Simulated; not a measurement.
Isolated molecules relaxed with PBE0-D4/def2-TZVP; ΔE leaves out vibrations. CCSD(T)/CBS is the MP2 limit (def2-TZVPP, def2-QZVPP) plus CCSD(T) − MP2 in def2-TZVPP, frozen cores. Functionals use def2-TZVPP. Each species was taken in one conformer, which may not be the lowest. Close contacts that the SMILES don't draw, and that count in the energies: Cl···Al 2.70 Å in `[NH2][AlH][CH2]Cl`.

`[NH2][AlH][CH]([SiH3])Cl` + `BC(C)F` → `BC(F)C[SiH3]` + `[NH2][AlH][CH2]Cl`  (formal exchange of groups at the Si–C bond)

`[NH2][AlH][CH]([SiH3])Cl`:

Z-matrix (Å, degrees):
```
C
Al 1 1.970
Cl 1 1.807 2 109.4
Si 1 1.875 2 114.9 3 121.3
H 1 1.095 2 109.7 3 -116.5
N 2 1.758 1 118.1 3 -10.0
H 2 1.582 1 121.2 3 171.0
H 4 1.485 1 111.6 2 -178.4
H 4 1.486 1 109.4 2 -57.3
H 4 1.490 1 108.4 2 61.1
H 6 1.008 2 123.6 1 2.3
H 6 1.006 2 125.5 1 -178.6
```

`BC(C)F`:

```xyz
10

B    -0.401   -1.191    0.729
C     0.065   -0.322   -0.473
C     0.218    1.154   -0.141
F     1.256   -0.773   -1.049
H     0.236   -2.124    1.113
H    -1.434   -0.902    1.259
H    -0.711   -0.419   -1.254
H     0.534    1.704   -1.029
H     0.968    1.306    0.638
H    -0.731    1.567    0.207
```

`BC(F)C[SiH3]`:

Z-matrix (Å, degrees):
```
C
F 1 1.396
C 1 1.543 2 109.6
B 1 1.542 2 115.2 3 107.1
H 1 1.092 2 107.1 3 -118.7
Si 3 1.891 1 111.7 2 -35.0
H 3 1.092 1 109.8 2 -155.9
H 3 1.102 1 112.2 2 85.1
H 4 1.194 1 119.4 2 -21.4
H 4 1.195 1 118.8 2 166.5
H 6 1.481 3 111.7 1 72.0
H 6 1.485 3 109.4 1 -50.5
H 6 1.488 3 107.6 1 -168.8
```

`[NH2][AlH][CH2]Cl`:

```xyz
9

N     0.643    1.015   -1.323
Al    0.389    0.515    0.352
C    -0.418   -1.235    0.696
Cl   -2.048   -0.461    0.997
H     0.417    0.470   -2.138
H     0.947    1.936   -1.596
H     0.795    1.475    1.536
H    -0.557   -1.934   -0.127
H    -0.166   -1.780    1.604
```

```
             level  ΔE (kJ/mol)
            PBE-D4          6.8
           PBE0-D4          8.7
           ωB97X-V         10.1
           ωB97M-V          7.8
            B2PLYP          9.5
SCS-MP2/def2-TZVPP         10.3
   CCSD/def2-TZVPP          9.8
CCSD(T)/def2-TZVPP          8.2
```

Problem. What does CCSD(T)/CBS give? (An estimate is asked.)

Solution. Computed: +10.3 kJ/mol. The listed levels differ from it by -3.5, -1.6, -0.2, -2.5, -0.8, 0.0, -0.5, -2.1 kJ/mol.

Largest T1 diagnostic among the species: 0.012.

In def2-TZVPP, CCSD(T) changes the Hartree–Fock value by −9.1 kJ/mol (the triples alone add −1.6 kJ/mol) and MP2 changes it by −9.0 kJ/mol.

CCSD(T)/CBS has its own doubt, a few kJ/mol and more with outer-core shells, so smaller differences from it don't rank the levels.

Wall times of runs on species here (9 to 13 atoms): PBE-D4/def2-TZVPP single point (4 runs), 2.2 to 4.8 s each; wB97X-V/def2-TZVPP single point (4 runs), 7 to 14 s each; B97M-V/def2-TZVPP single point (3 runs), 8 to 19 s each; MP2/def2-QZVPP single point (4 runs), 16 to 49 s each; PBE0-D4/def2-TZVP relaxation (4 runs), 28 to 96 s each; PBE0-D4/def2-TZVP vibrational analysis (3 runs), 99 s to 5.4 min each. They ran on 2 to 4 threads of Arm Neoverse V1 or Arm Neoverse V2 (where recorded). Some hosts were shared with other jobs. The program was a development build.
